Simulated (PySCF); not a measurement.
Geometries of 3 isomers of C5H7NOSi, from PySCF 2.14.0, PBE0-D3(BJ)/def2-SVP geometry optimisation, gas phase. One conformer each, no zero-point energy, no frequencies.

**Question.** Which isomer lies lowest at this level?
A.
```xyz
15
angstrom
O      2.485   -1.857    0.041
C      2.670   -0.677   -0.111
N      1.704    0.292   -0.151
C      0.327    0.117   -0.034
C     -0.336   -1.050    0.163
Si    -2.146   -0.627    0.233
C     -1.829    1.208   -0.028
C     -0.497    1.352   -0.139
H      3.688   -0.236   -0.238
H      2.033    1.241   -0.283
H      0.191   -1.998    0.249
H     -2.808   -0.921    1.541
H     -2.979   -1.234   -0.851
H     -2.513    2.056   -0.095
H      0.000    2.318   -0.301
```
B.
```xyz
15
angstrom
O      4.263   -0.279   -0.186
C      3.146   -0.041    0.065
N      2.004    0.201    0.325
Si     0.337    0.532    0.638
C     -0.467    1.424   -0.821
C     -1.314    0.334   -1.426
C     -1.426   -0.841   -0.787
C     -0.701   -1.043    0.519
H      0.271    1.249    1.943
H     -1.081    2.285   -0.503
H      0.274    1.822   -1.535
H     -1.835    0.511   -2.373
H     -2.041   -1.648   -1.199
H     -1.405   -1.150    1.362
H     -0.082   -1.956    0.517
```
C.
```xyz
15
angstrom
N     -2.001    0.757    1.764
C     -2.497    0.409    0.645
Si    -1.543   -0.312   -0.834
C      0.284   -0.206   -0.475
C      1.336    0.363   -1.146
C      2.506    0.122   -0.367
C      2.085   -0.575    0.727
O      0.757   -0.776    0.674
H     -0.985    0.600    1.774
H     -3.594    0.526    0.538
H     -1.987   -1.723   -1.051
H     -1.801    0.471   -2.079
H      1.274    0.894   -2.094
H      3.527    0.426   -0.589
H      2.599   -0.976    1.597
```

**Answer.** B. That is 1-isocyanato-1-silacyclopent-3-ene, `O=C=N[SiH]1CC=CC1`, 39.4 kcal/mol below the next.

| SMILES | atoms numbered as above | E (Eh) | relative (kcal/mol) | relative (kJ/mol) | dipole (D) |
| --- | --- | --- | --- | --- | --- |
| O=C=N[SiH]1CC=CC1 | [O:1]=[C:2]=[N:3][SiH:4]1[CH2:5][CH:6]=[CH:7][CH2:8]1 | -613.44345 | 0.0 | 0.0 | 2.55 |
| O=CNC1=C[SiH2]C=C1 | [O:1]=[CH:2][NH:3][C:4]1=[CH:5][SiH2:6][CH:7]=[CH:8]1 | -613.38064 | 39.4 | 164.9 | 3.85 |
| [H]/N=C\[SiH2]c1ccco1 | [H]/[N:1]=[CH:2]\[SiH2:3][c:4]1[cH:5][cH:6][cH:7][o:8]1 | -613.34784 | 60.0 | 251.0 | 2.52 |

As drawn, the lowest has a C=O bond, cumulated double bonds and a C=C bond outside aromatic rings, which the highest lacks; the highest has an aromatic ring and an N–H bond, which the lowest lacks.

Time and hardware: 3 timed runs behind this (PBE0-D3(BJ)/def2-SVP geometry optimisation; inputs of 15 atoms) took 1.9 to 3.2 min of wall time each, on one thread of Arm Neoverse N1 or Intel Xeon at 2.7 GHz (where recorded). Some hosts were shared with other jobs.
